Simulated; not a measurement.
`BS[CH2][GeH3]` → `BSC` + `[GeH2]`  (germylene formation by 1,1-elimination)

Isolated molecules relaxed with PBE0-D4/def2-TZVP; ΔE leaves out vibrations. CBS: MP2 limit from def2 TZ/QZ plus the TZ coupled-cluster correction, frozen cores. DFT in def2-TZVPP. B3LYP here is the variant with VWN-RPA as its local correlation; programs differ in this. For Ge outer-core shells are correlated without core-valence functions, which leaves a few kJ/mol of doubt a bond. Scalar relativity is left out up to krypton. One conformer a species, not always the lowest.

`BS[CH2][GeH3]`:

Z-matrix (Å, degrees):
```
C
S 1 1.810
Ge 1 1.966 2 111.8
H 1 1.091 2 107.1 3 120.2
H 1 1.090 2 109.5 3 -122.7
B 2 1.751 1 105.6 3 82.7
H 3 1.536 1 109.0 2 57.1
H 3 1.535 1 108.6 2 -62.4
H 3 1.540 1 109.7 2 177.3
H 6 1.192 2 115.7 1 -179.5
H 6 1.194 2 121.3 1 1.1
```

`BSC`:

Cartesian coordinates in Å:
```
B 0.842 1.284 -0.396
S -0.605 0.411 -0.845
C -0.695 -1.003 0.279
H 1.540 0.907 0.497
H 1.077 2.265 -1.032
H -0.680 -1.923 -0.305
H -1.628 -0.953 0.839
H 0.150 -0.987 0.965
```

`[GeH2]`:

Cartesian coordinates in Å:
```
Ge 0.482 -0.540 0.187
H 0.544 1.053 0.144
H -1.026 -0.513 -0.331
```

CCSD(T)/CBS gives +156.3 kJ/mol.

Task: Another level gave +135.0 kJ/mol. Which?
A. r2SCAN/def2-TZVPP
B. HF/def2-TZVPP
C. B3LYP-D4/def2-TZVPP
D. ωB97X-V/def2-TZVPP

Result: C. B3LYP-D4 135.0, r2SCAN 161.4, HF/def2-TZVPP 117.8, ωB97X-V 157.0 kJ/mol.

Largest T1 diagnostic among the species: 0.014.

The D4 term adds +15.6 kJ/mol with B3LYP and +8.5 kJ/mol with PBE0; it sums over pairs of atoms, weighted by their polarisabilities, and B3LYP, whose exchange is more repulsive, gets the larger term. From PBE to PBE0 (25 % exact exchange), in def2-TZVPP and without D4, ΔE moves by +9.8 kJ/mol. In def2-TZVPP, CCSD(T) changes the Hartree–Fock value by +41.7 kJ/mol (the triples alone add +6.5 kJ/mol) and MP2 changes it by +59.9 kJ/mol.

CCSD(T)/CBS has its own doubt, a few kJ/mol and more with outer-core shells, so smaller differences from it don't rank the levels.

Wall-clock times of runs on species here (3 to 11 atoms): PBE0-D4/def2-TZVPP single point (3 runs), 0.55 to 3 s each on 2 to 4 threads; B3LYP-D4/def2-TZVPP single point (3 runs), 0.7 to 4.5 s each on 2 to 4 threads; wB97X-V/def2-TZVPP single point (3 runs), 1.4 to 7.5 s each on 2 to 4 threads; PBE0-D4/def2-TZVP relaxation (3 runs), 2.7 to 28 s each on 2 to 4 threads; CCSD(T)/def2-TZVPP single point (3 runs), 1.2 s to 2.4 min each on 2 to 4 threads; PBE0-D4/def2-TZVP vibrational analysis (2 runs), 3 to 47 s each on 2 threads. The processor was Arm Neoverse V2 (where recorded). Some hosts were shared, and the program was a development build.
